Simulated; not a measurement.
Values are calculated unless marked as measured or tabulated.
Lr4+, configuration [Rn] 5f13.

Code: a radial shooting solver on a logarithmic mesh with Libxc functionals. Model: non-relativistic Kohn-Sham, PBE, spin-polarised, spherical densities, point nucleus; open shells are filled with parallel spins first (spin-orbit coupling, left out, can overturn this in heavy ions); relativity is left out, which matters for an element this heavy.

Energy parts (eV):
| part | energy |
|---|---|
| total | -913202.51 |
| kinetic | 913040.72 |
| electron-nucleus | -2163110.36 |
| Hartree | 351111.34 |
| exchange-correlation | -14244.21 |

Orbitals (lengths in bohr, moments of r in powers of bohr; <r^-3> diverges for s and p1/2; r(90%) holds 90 % of the orbital's charge):
| orbital | occ. | eigenvalue (eV) | r(90%) | <r^-3> |
|---|---|---|---|---|
| 1s up | 1 | -127053.3 | 0.0261 | - |
| 1s down | 1 | -127053.3 | 0.0261 | - |
| 2s up | 1 | -22576.65 | 0.0935 | - |
| 2s down | 1 | -22576.63 | 0.0935 | - |
| 2p up | 3 | -21928.17 | 0.0829 | 40040 |
| 2p down | 3 | -21928.15 | 0.0829 | 40040 |
| 3s up | 1 | -5929.545 | 0.219 | - |
| 3s down | 1 | -5929.300 | 0.219 | - |
| 3p up | 3 | -5604.141 | 0.212 | 9289 |
| 3p down | 3 | -5603.915 | 0.212 | 9289 |
| 3d up | 5 | -4995.995 | 0.189 | 1712 |
| 3d down | 5 | -4995.826 | 0.189 | 1712 |
| 4s up | 1 | -1611.590 | 0.448 | - |
| 4s down | 1 | -1611.497 | 0.448 | - |
| 4p up | 3 | -1455.229 | 0.449 | 2536 |
| 4p down | 3 | -1455.130 | 0.449 | 2536 |
| 4d up | 5 | -1162.044 | 0.449 | 436.1 |
| 4d down | 5 | -1161.927 | 0.449 | 436.1 |
| 4f up | 7 | -750.9695 | 0.435 | 119.5 |
| 4f down | 7 | -750.7849 | 0.435 | 119.5 |
| 5s up | 1 | -388.1461 | 0.888 | - |
| 5s down | 1 | -387.4522 | 0.888 | - |
| 5p up | 3 | -323.1354 | 0.924 | 663.2 |
| 5p down | 3 | -322.4290 | 0.924 | 663.7 |
| 5d up | 5 | -206.8668 | 1.02 | 98.51 |
| 5d down | 5 | -206.1432 | 1.02 | 98.57 |
| 5f up | 7 | -66.1094 | 1.38 | 17.03 |
| 5f down | 6 | -65.4308 | 1.39 | 16.99 |
| 6s up | 1 | -84.7445 | 1.97 | - |
| 6s down | 1 | -84.3948 | 1.98 | - |
| 6p up | 3 | -65.7732 | 2.20 | 106.9 |
| 6p down | 3 | -65.4972 | 2.20 | 106.0 |

The highest occupied level is 5f down at -65.431 eV. Virial ratio -V/T = 2.00018. The density falls to 0.001 e/bohr^3 at r = 3.17 bohr. The spin density at the nucleus is 0.0086 e/bohr^3 (1s 0.0005, 2s -0.1147, 3s -0.2057, 4s -0.0715, 5s -0.4914, 6s 0.8913). For comparison, the ionisation energy in NIST's Atomic Spectra Database is 56 eV (theoretical). In exact Kohn-Sham theory the highest level is minus the ionisation energy, but local and semilocal functionals leave it too shallow, through self-interaction and a potential that decays too fast; potentials with the right tail come closer. The electron density at the nucleus is 7.917e+05 e/bohr^3. Summed over all electrons, <r^2> = 45.62 bohr^2, which gives a Langevin (diamagnetic) susceptibility term of -36.1 x 10^-6 cm^3/mol. Spin moment in Bohr magnetons: 1.

Timing: the run behind this took 0.27 s (wall time) on one thread (processor not recorded).
